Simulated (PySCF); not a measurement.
All values below come from PBE-D3(BJ)/def2-TZVP // PBE-D3(BJ)/def2-SVP in PySCF. Isolated molecules, 0 K electronic values unless said otherwise. 

Reference species: [Zr(CH3)4] (neutral, multiplicity 1).

```
Property                                  Value
-------------------------------------  --------
LUMO                                   -1.77 eV
charge on the central atom (Mulliken)    1.40 e
HOMO                                   -6.10 eV
```

Changed species: [Zr(H)4] (4 of 4 CH3 replaced by H; the reference has 0 of 4 CH3 replaced by H).

**Question.** Give the shifts of the LUMO, charge on the central atom (Mulliken) and HOMO.

**Answer.** the LUMO decreases by 1.75 eV, to -3.52 eV; the charge on the central atom (Mulliken) decreases by 0.73 e, to 0.67 e; the HOMO drops by 1.10 eV, to -7.20 eV.
